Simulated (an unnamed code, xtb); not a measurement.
## C7H7B: which of two isomers lies lower

Structure I: `C#CC#CBCC=C`, a singlet. Structure II: `BC1=C2CC2=CC=C1`, a singlet. Both are isolated molecules in the gas phase, relaxed with B3LYP-D3(BJ)/def2-SVP; the shapes shown needn't be the lowest conformers.

I (Å):

```xyz
15

C    -0.8966    0.7798    4.5075
C    -0.2096    0.5432    3.5284
C     0.5579    0.2785    2.4299
C     1.2490    0.0404    1.4402
C     1.8158    0.4119   -1.1813
C     0.9137    1.6086   -1.2268
C     1.2247    2.7906   -1.7654
B     2.0969   -0.2408    0.2211
H    -1.5005    0.9880    5.3708
H     2.9919   -1.0472    0.3240
H     1.3470   -0.4402   -1.7296
H     2.7628    0.5896   -1.7203
H    -0.0666    1.4863   -0.7494
H     2.1935    2.9652   -2.2460
H     0.5244    3.6298   -1.7431
```

II (Å):

| atom | x (Å) | y (Å) | z (Å) |
| --- | --- | --- | --- |
| C | 0.4958 | 0.9072 | 0.9685 |
| C | -0.7890 | 1.2953 | 1.4666 |
| C | -1.8905 | 0.4314 | 1.5174 |
| C | -1.8141 | -0.9114 | 1.0725 |
| C | -0.5669 | -1.2697 | 0.5945 |
| C | 0.4865 | -0.4276 | 0.5510 |
| C | 0.7212 | -1.8178 | 0.0438 |
| B | 1.6999 | 1.8629 | 0.9171 |
| H | 1.5866 | 3.0004 | 1.3078 |
| H | 2.7616 | 1.4836 | 0.4879 |
| H | -0.9136 | 2.3207 | 1.8256 |
| H | -2.8382 | 0.8059 | 1.9127 |
| H | -2.6843 | -1.5718 | 1.1197 |
| H | 0.8177 | -1.9936 | -1.0385 |
| H | 1.3120 | -2.5249 | 0.6459 |

**Question.** Estimate E(II) − E(I) at the level CCSD(T)/def2-SVP + ΔMP2/def2-TZVPP.

**Answer.** Calculated at CCSD(T)/def2-SVP + ΔMP2/def2-TZVPP: E(II) − E(I) = −18.0 kcal/mol, so structure II lies lower.

Level by level:

| level | geometry | E(II) − E(I) (kcal/mol) | departure from the last row (kcal/mol) | job, with rough time for the two |
| --- | --- | --- | --- | --- |
| GFN2-xTB | GFN2-xTB | −39.5 | −21.5 | optimisation |
| HF/STO-3G | GFN2-xTB | −31.2 | −13.2 | single point, 0.52 s |
| r2SCAN-D4/def2-SVP | GFN2-xTB | −29.0 | −11.0 | single point, 3.4 s |
| B3LYP-D3(BJ)/def2-SVP | B3LYP-D3(BJ)/def2-SVP | −24.1 | −6.1 | optimisation, 41 s |
| HF/def2-SVP | B3LYP-D3(BJ)/def2-SVP | −16.8 | +1.2 | part of the CCSD(T) run |
| MP2/def2-SVP | B3LYP-D3(BJ)/def2-SVP | −25.1 | −7.1 | part of the CCSD(T) run |
| CCSD(T)/def2-SVP | B3LYP-D3(BJ)/def2-SVP | −20.9 | −2.9 | single point |
| CCSD(T)/def2-SVP + ΔMP2/def2-TZVPP | B3LYP-D3(BJ)/def2-SVP | −18.0 |  | single point, 62 s |

As drawn, II has 3 C–C, 2 C=C, 1 B–H in place of 2 C≡C, 1 C–B, 1 C–H. Structure I has no ring, II a 3-membered ring and a 6-membered ring.

None of the levels shown reverses the order. The largest departure from CCSD(T)/def2-SVP + ΔMP2/def2-TZVPP is that of GFN2-xTB, 21.5 kcal/mol. The last row adds to CCSD(T) the change of the MP2 difference between the two basis sets, here +2.9 kcal/mol.

With thermal terms from frequencies at re-optimised GFN2-xTB minima (ideal gas, soft modes damped towards free rotors, one conformer each, 298.15 K, 1 atm): the zero-point term adds +2.4 kcal/mol; ΔH is −17.3 and ΔG −13.1 kcal/mol.

The correlated steps freeze 8 core orbitals. Run with the unnamed code, xtb 6.7.1; the last row on 4 threads of Intel(R) Xeon(R) Platinum 8259CL CPU @ 2.50GHz (Skylake/Cascade Lake) on a shared host.
